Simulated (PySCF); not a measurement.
This PySCF input asks for the NMR shieldings of `CC(C)[C@@H]1C[AsH]BN1`, C₅H₁₃AsBN; the geometry comes from GFN2-xTB.

```python
import basis_set_exchange as bse
import numpy as np
from pyscf import gto, dft
from pyscf.prop import nmr

atoms = """
C    -1.727218    1.330459    0.127234
C    -1.043394    0.001671   -0.193322
C    -1.859437   -1.137616    0.421626
C     0.410447    0.002075    0.318311
C     1.230748    1.172592   -0.224224
As    3.164414    0.674137   -0.244763
B     2.455170   -1.225558   -0.322892
N     1.109124   -1.222969   -0.045803
H    -1.249025    2.158503   -0.387911
H    -1.692382    1.521661    1.198074
H    -2.770288    1.299073   -0.179951
H    -1.019006   -0.130807   -1.282078
H    -1.834037   -1.079084    1.508525
H    -1.491060   -2.115938    0.119064
H    -2.896764   -1.065906    0.101031
H     0.381846    0.066931    1.420165
H     1.048580    2.083807    0.347039
H     0.945674    1.366091   -1.264323
H     3.278360    0.605973    1.272405
H     3.008090   -2.233935   -0.549507
H     0.541237   -2.054217    0.015532
"""
names = dict.fromkeys(["C", "As", "B", "N", "H"], "pcSseg-1")
basis = {el: gto.basis.parse(bse.get_basis(n, elements=[el], fmt="nwchem")) for el, n in names.items()}
mol = gto.M(atom=atoms, basis=basis, charge=0, verbose=0)
mf = dft.RKS(mol, xc="PBE0")
mf.grids.level = 2
mf.grids.alignment = dft.numint.BLKSIZE   # the property module wants whole blocks of grid points
mf.conv_tol = 1e-9
mf.kernel()

calc = nmr.RKS(mf)   # GIAO
C = mf.mo_coeff
Co = C[:, mf.mo_occ > 0]
resp = mf.gen_response(singlet=True, hermi=2)
def vind(x):   # induced exchange potential for any number of trial vectors
    d = np.einsum("pi,xij,qj->xpq", C, 2 * x.reshape(-1, C.shape[1], Co.shape[1]), Co, optimize=True)
    return np.einsum("xpq,pi,qj->xij", resp(d - d.transpose(0, 2, 1)), C, Co, optimize=True).ravel()
mo1, _ = nmr.rhf.solve_mo1(calc, with_cphf=vind)
sigma = calc.kernel(mo1)
for i, s in enumerate(sigma):   # ppm
    w = np.linalg.eigvalsh((s + s.T) / 2)
    print("%2d %-2s iso %8.1f  s11 %8.1f  s22 %8.1f  s33 %8.1f" % (i, mol.atom_pure_symbol(i), w.mean(), *w))
```

Question: What does it print?

Answer: 
```
 0 C  iso    164.7  s11    148.2  s22    160.8  s33    185.0
 1 C  iso    146.5  s11    132.3  s22    144.3  s33    162.8
 2 C  iso    162.5  s11    147.2  s22    153.6  s33    186.8
 3 C  iso    110.9  s11     82.5  s22    110.6  s33    139.6
 4 C  iso    157.2  s11    135.7  s22    157.5  s33    178.5
 5 As iso   1671.1  s11   1491.5  s22   1652.2  s33   1869.5
 6 B  iso     54.0  s11     15.1  s22     37.6  s33    109.2
 7 N  iso     96.6  s11    -15.8  s22    133.4  s33    172.2
 8 H  iso     30.3  s11     24.4  s22     30.7  s33     35.8
 9 H  iso     31.0  s11     27.6  s22     28.9  s33     36.5
10 H  iso     30.8  s11     26.0  s22     28.4  s33     38.0
11 H  iso     30.5  s11     28.1  s22     29.5  s33     33.8
12 H  iso     30.8  s11     27.5  s22     28.5  s33     36.4
13 H  iso     30.3  s11     24.8  s22     29.5  s33     36.6
14 H  iso     30.5  s11     25.7  s22     28.1  s33     37.6
15 H  iso     28.5  s11     26.7  s22     27.3  s33     31.6
16 H  iso     29.6  s11     23.0  s22     30.3  s33     35.5
17 H  iso     30.7  s11     23.5  s22     31.6  s33     37.1
18 H  iso     28.9  s11     22.0  s22     25.1  s33     39.7
19 H  iso     25.9  s11     24.9  s22     25.3  s33     27.6
20 H  iso     25.8  s11     18.2  s22     27.2  s33     32.0
```

These numbers come from an equivalent density-fitted implementation of the same equations, which agrees with the script to about 0.01 ppm for H and up to a few tenths of a ppm for heavy atoms, so last digits may differ.

Relativistic effects, spin–orbit coupling among them, are left out; they matter for As and for the light atoms bonded to it.

Size and cost of the density-fitted run: 225 basis functions, 48 s wall time on 1 thread of an Arm Neoverse V2, shared host; peak memory 0.99 GiB.
